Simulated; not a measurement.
Fractional charge and spin in the 6p shell of francium: the spin-up occupation runs from 2 to 3 and the spin-down occupation from 1 to 2; the fullest corner is Fr2+, [Hg] 6p(up 3, down 2). Calculated with a radial shooting solver on a logarithmic mesh with Libxc functionals: scalar-relativistic Kohn-Sham, SCAN, spin-polarised, spherical densities, finite nucleus; meta-GGA in the generalised Kohn-Sham scheme; Fermi nuclear charge, rms radius of each element as measured or else 0.836 A^(1/3) + 0.57 fm. Energy (eV) above the fullest corner. The planes named below are the two flat planes that join the four corners, with an edge along up + down = one added electron.

down \ up,2,2.25,2.5,2.75,3
1,74.333,62.597,51.494,41.023,31.174
1.25,62.928,51.890,41.476,31.681,22.506
1.5,52.154,41.807,32.073,22.952,14.441
1.75,41.976,32.310,23.252,14.798,6.940
2,32.390,23.402,15.011,7.210,0.000

Corners above the fullest one (they belong to Fr3+ and the next ion): (up 3, down 1) 31.174 eV, (up 2, down 2) 32.390 eV, (up 2, down 1) 74.333 eV. With half an added electron in each spin the energy lies 0.290 eV from the planes, and with half an added electron in spin up alone -1.259 eV. The planes are only a guide here: the flat-plane condition holds for ground states with one frontier orbital, while this shell is degenerate and averaged over m.

Cost: 25 timed runs behind this needed 0.26 to 0.39 s of wall time each (median 0.33 s), on one thread (processor not recorded).
